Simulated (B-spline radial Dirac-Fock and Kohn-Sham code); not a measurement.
Widths and yields of inner-shell holes in Cl⁴⁺

System: chlorine as Cl⁴⁺, configuration [Ne] 3s2 3p1, inside a Watson sphere of charge -4 and radius 2.4 Å (a model of the Madelung potential; inside it an electron's potential energy is raised by 24.0 eV).

Model: a relativistic independent-particle model: LDA orbitals of the hole state, radiative multipoles to third order, Auger rates from the Coulomb interaction with a continuum orbital, Dirac-Fock energies. Program: a radial B-spline solver.

Partial widths are in eV. Coster-Kronig decay leaves a hole in the same principal shell; its rates are the weakest part of the model, often 1.5 to 2.5 times too large and more for N holes. Holes without an open Auger channel, or with an unreliable SCF state, are not listed.

```csv
hole,radiative,Auger,Coster-Kronig,total,fluorescence yield,lifetime (fs)
K,0.0563,0.517,0,0.574,0.0982,1.15
L1,9.57e-05,0.0597,0.264,0.323,0.000296,2.04
L2,2.39e-05,0.0130,0,0.0130,0.00184,50.6
L3,2.44e-05,0.0130,0,0.0130,0.00187,50.5
```

Values without a named source are computed, but for edge energies of neutral atoms, which are taken from tables.
